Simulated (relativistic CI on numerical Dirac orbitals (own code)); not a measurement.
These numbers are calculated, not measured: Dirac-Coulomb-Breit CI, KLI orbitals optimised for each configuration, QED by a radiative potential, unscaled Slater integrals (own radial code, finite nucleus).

CI space (outside the closed core [Kr]): 4d¹⁰4f¹⁴5s², 4d¹⁰4f¹⁴5s5p, 4d¹⁰4f¹⁴5s5d, 4d¹⁰4f¹⁴5s5f, 4d¹⁰4f¹⁴5p5d, 4d¹⁰4f¹³5s²5p, 4d¹⁰4f¹⁴5s5g, 4d¹⁰4f¹³5s²5d, 4d¹⁰4f¹⁴5s6s, 4d¹⁰4f¹⁴5p5g, 4d¹⁰4f¹⁴5d5f, 4d¹⁰4f¹⁴5s6p, 4d¹⁰4f¹³5s²5f, 4d¹⁰4f¹⁴5s6d, 4d⁹4f¹⁴5s²5p, 4d¹⁰4f¹³5s²6s, 4d¹⁰4f¹⁴5s6f, 4d¹⁰4f¹⁴5p², 4d¹⁰4f¹³5p³, 4d¹⁰4f¹³5p²5d, 4d¹⁰4f¹⁴5d², 4d¹⁰4f¹³5p5d², 4d¹⁰4f¹³5d³, 4d¹⁰4f¹⁴5f², 4d¹⁰4f¹³5p5f², 4d¹⁰4f¹³5d5f², 4d¹⁰4f¹⁴5p5f, 4d¹⁰4f¹³5p²5f, 4d¹⁰4f¹³5p5d5f, 4d¹⁰4f¹⁴5g², 4d¹⁰4f¹³5p5g², 4d¹⁰4f¹³5d5g², 4d¹⁰4f¹⁴5d5g, 4d¹⁰4f¹³5p5d5g, 4d¹⁰4f¹³5d²5g. Double excitations out of closed p, d and f shells are left out; levels of such configurations are missing from the list, as are those of other unlisted configurations, and high levels can miss mixing partners. These lack a partner that the ground configuration has and come out too high: 4d⁹4f¹⁴5s²5p, 4d¹⁰4f¹³5s²6s, 4d¹⁰4f¹³5s²5f.

At this charge energies of transitions that change n are usually good to better than 1 %, and those within a shell (Δn = 0) to a few per cent.

Outline of the computed level scheme of Es XXXVIII. Lowest level of each configuration: 4d¹⁰4f¹⁴5s² ¹S0 at 0.000 eV; 4d¹⁰4f¹⁴5s5p ³P°0 at 73.995 eV; 4d¹⁰4f¹⁴5p² ³P0 at 167.205 eV; 4d¹⁰4f¹³5s²5p ³D3 at 307.385 eV; 4d¹⁰4f¹⁴5s5d ³D1 at 326.480 eV; 4d¹⁰4f¹⁴5p5d ³F°2 at 405.462 eV; 4d¹⁰4f¹⁴5s5f ³F°3 at 505.841 eV; 4d¹⁰4f¹³5s²5d ³P°2 at 558.282 eV.

Some strong electric-dipole decays among the lowest 45 levels: 4d¹⁰4f¹⁴5p5d ³D°1 → 4d¹⁰4f¹⁴5p² ³P0 (2.1e+12 s⁻¹); 4d¹⁰4f¹³5s²5d ³H°5 → 4d¹⁰4f¹³5s²5p ³G4 (1.7e+12 s⁻¹); 4d¹⁰4f¹⁴5p² ¹S0 → 4d¹⁰4f¹⁴5s5p ¹P°1 (1.7e+12 s⁻¹); 4d¹⁰4f¹⁴5s5d ³D2 → 4d¹⁰4f¹⁴5s5p ³P°1 (1.6e+12 s⁻¹); 4d¹⁰4f¹³5s²5d ³P°2 → 4d¹⁰4f¹³5s²5p ³D3 (1.5e+12 s⁻¹); 4d¹⁰4f¹³5s²5d ³F°3 → 4d¹⁰4f¹³5s²5p ³D3 (1.3e+12 s⁻¹); 4d¹⁰4f¹⁴5s5p ¹P°1 → 4d¹⁰4f¹⁴5s² ¹S0 (1.3e+12 s⁻¹); 4d¹⁰4f¹⁴5p5d ³F°3 → 4d¹⁰4f¹⁴5s5d ³D2 (1.3e+12 s⁻¹).

LS names give the leading component of a level, which can be under half, so a name can repeat, a term be missing and a line seem to break the LS rules.

The run behind this took 15 s of wall time on one thread of Intel Xeon 6975P-C (Granite Rapids). The host was shared with other jobs, which can slow a run.
